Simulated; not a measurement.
The numbers below are computed, except where a source is named.
Species: Fr44+. Configuration: [Kr] 4d7. Code: a radial shooting solver on a logarithmic mesh with Libxc functionals. Model: scalar-relativistic Kohn-Sham, PBEsol, spin-polarised, spherical densities, finite nucleus; open shells are filled with parallel spins first (spin-orbit coupling, left out, can overturn this in heavy ions); Fermi nuclear charge, rms radius 5.6951 fm.

Normalised radial functions P(r) = r R(r), r in bohr:

```
   r/bohr * 4d up, o 5s up (the largest magnitude, 1.89, reaches the edge; | marks zero, & curves that meet)
 0.001816                             *   o
 0.002346                             *   o
  0.00303                             *    o
 0.003883                             *    o
 0.005016                             *    o
 0.006479                             *    o
  0.00837                             *    o
  0.01073                             *   o
  0.01385                             |*o
   0.0179                            o|*
  0.02312                         o   | *
  0.02986                      o      |   *
  0.03827                     o       |      *
  0.04943                      o      |         *
  0.06386                           o |             *
  0.08249                             |    o           *
   0.1057                             |          o     *
   0.1365                             |        o *
   0.1764                           *o|
   0.2278            *   o            |
   0.2943  *            o             |
   0.3771   *                         |o
   0.4872            *                |                  o
   0.6293                      *      |                      o
   0.8129                           * |            o
    1.042                             *   o
    1.346                             &
    1.738                             &
```

4d up: eigenvalue -2309.4 eV, 1 radial node at r = 0.172 bohr, <r> = 0.340 bohr, 90 % of the charge inside 0.495 bohr. 5s up (empty): eigenvalue -1611.3 eV, 4 radial nodes at r = 0.0169, 0.0686, 0.174, 0.373 bohr, <r> = 0.568 bohr, 90 % of the charge inside 0.788 bohr.

The run behind this took 0.2 s on one thread (processor not recorded).
